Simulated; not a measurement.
`CB(F)[SiH3]` + `[CH3][In]([NH2])[OH]` → `[CH3][In]([NH2])[O][SiH3]` + `CBF`  (cleavage of the Si–B bond)

Computed with an electronic-structure code on PBE0-D4/def2-TZVP structures; ΔE is electronic, products minus reactants. CCSD(T)/CBS is the MP2 limit (def2-TZVPP, def2-QZVPP) plus CCSD(T) − MP2 in def2-TZVPP, frozen cores. This one scheme is used for every species. DFT in def2-TZVPP. def2 core potentials past Kr. For In outer-core shells are correlated without core-valence functions, which leaves a few kJ/mol of doubt a bond. Each species was taken in one conformer, which may not be the lowest.

| species | LC-ωPBE energy (Eh) |
| --- | --- |
| `CB(F)[SiH3]` | -455.83336 |
| `[CH3][In]([NH2])[OH]` | -361.86166 |
| `[CH3][In]([NH2])[O][SiH3]` | -652.51343 |
| `CBF` | -165.23052 |

Question: Work out ΔE.

Answer: ΔE = (-652.51343) + (-165.23052) − (-455.83336) − (-361.86166) = -0.04893 Eh = -128.5 kJ/mol. CCSD(T)/CBS gives -139.7 kJ/mol.

Largest T1 diagnostic among the species: 0.015.

In def2-TZVPP, CCSD(T) changes the Hartree–Fock value by +24.7 kJ/mol (the triples alone add +3.0 kJ/mol) and MP2 changes it by +15.9 kJ/mol. From BLYP to BHLYP (50 % exact exchange), in def2-TZVPP and without D4, ΔE moves by −22.8 kJ/mol. Leaving LDA and LC-ωPBE aside and taking each functional with its dispersion term where it has one, the values, not all of them listed here, spread over 39.8 kJ/mol, from BHLYP-D4 to revPBE-D4.

Wall times of runs on species here (7 to 13 atoms): revPBE-D4/def2-TZVPP single point (4 runs), 1.1 to 2.7 s each on 2 to 4 threads, plus one NVIDIA H100 GPU for one of the runs; PBE0-D4/def2-TZVP vibrational analysis (4 runs), 48 s to 2.4 min each on 2 to 4 threads, plus one NVIDIA H100 GPU for one of the runs. They ran on AMD EPYC 7R13 or Arm Neoverse V2 (where recorded). Some hosts and some GPUs were shared, so the times are rough. The program was a development build.
